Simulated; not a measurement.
```yaml
crystal:
  periodic: [false, false, false]
  atoms:
    - {symbol: As, position_ang: [1.066226, 1.155298, 0.250828]}
    - {symbol: H, position_ang: [2.008504, 1.409030, -0.923330]}
    - {symbol: H, position_ang: [0.055753, 2.186794, -0.289008]}
    - {symbol: O, position_ang: [0.342893, -0.316450, -0.526889]}
    - {symbol: C, position_ang: [-0.664408, -0.967208, 0.230337]}
    - {symbol: H, position_ang: [-0.339112, -1.186236, 1.254691]}
    - {symbol: H, position_ang: [-0.885361, -1.909125, -0.272247]}
    - {symbol: H, position_ang: [-1.584477, -0.372103, 0.275629]}
basis:
  gaussian: {orbitals: cc-pVDZ}
hamiltonian: {xc: {name: SPW92}}
scf: {max_iter: 3}
output: {forces: true}
```

```sh
$ dft run in.yaml --threads 4 --pin off --events-out ev --progress --plain --max-ram 3916MiB
```

Shortened log:

```
Error: invalid value for `basis.gaussian`: such a run doesn't read scf.max_iter; remove what it names
```

In this input the input holds a key that doesn't belong there. The input was rejected before any iteration.

The run behind this (8 atoms in its input) lasted 0.05 s of wall time on 4 threads of Arm Neoverse V1. The host was shared, so the time is rough. The program was a development build.
